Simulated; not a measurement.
No+, configuration [Rn] 5f14 7s1. All-electron calculation, Dirac Kohn-Sham, LDA (Slater exchange, Perdew-Wang correlation), spin-unpolarised, spherical densities, finite nucleus; Fermi nuclear charge, rms radius 5.9 fm (estimated from 0.836 A^(1/3) + 0.57 fm). Program: a radial shooting solver on a logarithmic mesh with Libxc functionals.

Radial electron density D(r) = 4 pi r^2 rho(r):

```
   r/bohr * D(r) (the largest magnitude, 199, reaches the edge; | marks zero)
   0.0024 |                           *
 0.003305 |                                  *
 0.004552 |                                         *
 0.006218 |                                             *
 0.008563 |                                             *
  0.01179 |                                         *
  0.01624 |                                       *
  0.02219 |                                            *
  0.03055 |                                                     *
  0.04208 |                                                     *
  0.05748 |                                             *
  0.07916 |                                                 *
    0.109 |                                                      *
   0.1489 |                                        *
   0.2051 |                                      *
   0.2824 |                                      *
   0.3859 |                    *
   0.5314 |              *
   0.7318 |            *
   0.9997 |       *
    1.377 |   *
    1.896 |*
     2.59 *
    3.567 *
    4.912 *
    6.711 *
    9.242 *
```

D(r) has 5 maxima, at r = 0.00712, 0.0361, 0.102, 0.247, 0.544 bohr, and minima at 0.0155, 0.0633, 0.178, 0.519 bohr, inside which lie 2.13, 10.73, 30.25, 64.50 electrons.

The calculation behind this took 0.19 s of wall time on one thread of AMD EPYC 7R43. The host was shared with other jobs.
